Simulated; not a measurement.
Species: the osmium ion Os8+. Configuration: [Xe] 4f14. Calculated with a radial shooting solver on a logarithmic mesh with Libxc functionals: Dirac Kohn-Sham, relativistic LDA (MacDonald-Vosko exchange, VWN5 correlation), spin-unpolarised, spherical densities, finite nucleus; Fermi nuclear charge, rms radius 5.4126 fm.

Normalised radial functions P(r) = r R(r) (large component), r in bohr:

r	4d5/2	5p3/2
0.0006627	0.0000	0.0006
0.0009966	0.0000	0.0013
0.001499	0.0000	0.0027
0.002254	0.0001	0.0058
0.003389	0.0004	0.0122
0.005097	0.0014	0.0250
0.007726	0.0044	0.0501
0.01162	0.0133	0.0941
0.01747	0.0385	0.1627
0.02628	0.1037	0.2457
0.03951	0.2513	0.2914
0.05942	0.5199	0.1949
0.08936	0.8401	-0.1091
0.1344	0.8719	-0.4006
0.2021	0.1554	-0.1786
0.3039	-1.0636	0.4734
0.4606	-1.5795	0.4254
0.6927	-0.9808	-0.5699
1.042	-0.2786	-1.1230
1.567	-0.0297	-0.6582
2.356	-0.0008	-0.1314
3.543	0.0000	-0.0063

4d5/2: eigenvalue -384.20 eV, 1 radial node at r = 0.213 bohr, <r> = 0.494 bohr, 90 % of the charge inside 0.739 bohr. 5p3/2: eigenvalue -158.43 eV, 3 radial nodes at r = 0.0790, 0.227, 0.559 bohr, <r> = 1.12 bohr, 90 % of the charge inside 1.60 bohr.

Run time: the calculation behind this took 0.15 s (wall time) on one thread (processor not recorded).
